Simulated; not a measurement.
A set of 12 reactions (ligand exchange), with CCSD(T)/CBS values in kJ/mol:

| reaction | ΔE |
| --- | --- |
| `C[Se][AlH2]` + `N[Si]1(Cl)CO1` → `[AlH2][NH][Si]1(Cl)CO1` + `C[SeH]` | 17.8 |
| `O[SiH2]C[Si](O)(O)O` + `CCS` → `CCS[Si](O)(O)O` + `C[SiH2]O` | -36.2 |
| `O[SiH2][SnH2][SiH3]` + `N[SiH](O)O` → `O[SiH2]N[SiH](O)O` + `[SiH3][SnH3]` | -59.2 |
| `C[CH2][MgH]` + HBr → `[MgH][Br]` + `CC` | -249.4 |
| `F[Si](Cl)(O[SiH3])O[SiH3]` + `NCN` → `NCN[SiH3]` + `O[Si](F)(Cl)O[SiH3]` | 62.5 |
| `C[Se][AlH2]` + HBr → `[AlH2][Br]` + `C[SeH]` | -44.1 |
| `[Cl][SnH2][GeH3]` + `CC(O)=S` → `CC(=S)[O][GeH3]` + `[Cl][SnH3]` | 56.1 |
| `B[Se][SiH2]F` + `O[SiH](O)O` → `O[SiH](O)O[SiH2]F` + `B[SeH]` | -69.5 |
| `F[Si](Cl)(O[SiH3])O[SiH3]` + CH₃SH → `CS[SiH3]` + `O[Si](F)(Cl)O[SiH3]` | 51.7 |
| `O=C=[N][SnH2][Cl]` + H₂S → `[SH][SnH2][Cl]` + `N=C=O` | -13.6 |
| `[SiH3][Si@H]1O[C@@H]1Br` + `CC(C)S` → `CC(C)S[SiH3]` + `BrC1O[SiH2]1` | -50.7 |
| `BC[SiH2]F` + `N[SiH](O)O` → `O[SiH](O)N[SiH2]F` + `BC` | -60.6 |

Gas-phase electronic energies from the program, PBE0-D4/def2-TZVP geometries. CBS: MP2 limit from def2 TZ/QZ plus the TZ coupled-cluster correction, frozen cores. This one scheme is used for every species. DFT in def2-TZVPP. B3LYP here is the variant with VWN-RPA as its local correlation; programs differ in this. def2 core potentials past Kr. For Br, Ge, Mg, Se, Sn outer-core shells are correlated without core-valence functions, which leaves a few kJ/mol of doubt a bond. Scalar relativity is left out up to krypton. Each species was taken in one conformer, which may not be the lowest.

(1) Give the mean, mean absolute and largest difference (level minus CCSD(T)/CBS, kJ/mol) for: r2SCAN-D4, PBE0-D4, B3LYP-D4, ωB97M-V, B2PLYP, PBE, PBE0, MP2/def2-TZVPP, SCS-MP2/def2-TZVPP, CCSD/def2-TZVPP, MP2/def2-QZVPP, SCS-MP2/def2-QZVPP, HF/CBS(def2), MP2/CBS(def2). (Estimate.)

The largest T1 diagnostic in the set is 0.018, for `N=C=O` (customary mark 0.02).

CCSD(T)/CBS is a level of theory with its own doubt, and the functionals carry their triple-zeta basis error, so these figures describe this set and don't rank the functionals.

## Answers

(1) Computed: 
```tsv
level	mean	mean absolute	largest
r2SCAN-D4	-1.6	3.0	-7.9
PBE0-D4	1.2	5.8	-10.6
B3LYP-D4	-1.1	2.6	-4.3
ωB97M-V	-2.1	2.6	-7.7
B2PLYP	-1.7	2.5	-5.1
PBE	3.2	10.6	-17.7
PBE0	1.5	7.0	-11.8
MP2/def2-TZVPP	-2.3	3.0	-7.5
SCS-MP2/def2-TZVPP	-2.8	5.3	-13.4
CCSD/def2-TZVPP	-1.2	4.5	-8.1
MP2/def2-QZVPP	-1.8	2.3	-9.1
SCS-MP2/def2-QZVPP	-2.5	4.5	-9.4
HF/CBS(def2)	-6.2	14.9	-36.9
MP2/CBS(def2)	-1.4	2.8	-10.1
```

Wall-clock times of runs on species here (2 to 15 atoms): PBE0-D4/def2-TZVPP single point (42 runs), 0.25 to 17 s each on 2 to 4 threads, plus one NVIDIA H100 GPU for 7 of the runs; B97M-V/def2-TZVPP single point (31 runs), 0.55 to 19 s each on 2 to 4 threads, plus one NVIDIA H100 GPU for one of the runs; MP2/def2-QZVPP single point (29 runs), 2.7 to 69 s each on 2 to 4 threads, plus one NVIDIA H100 GPU for 7 of the runs; PBE0-D4/def2-TZVP vibrational analysis (31 runs), 2.9 s to 5.3 min each on 2 to 4 threads, plus one NVIDIA H100 GPU for one of the runs. They ran on various AMD EPYC, Arm Neoverse and Intel Xeon processors (where recorded). Some hosts and some GPUs were shared, and the program was a development build.
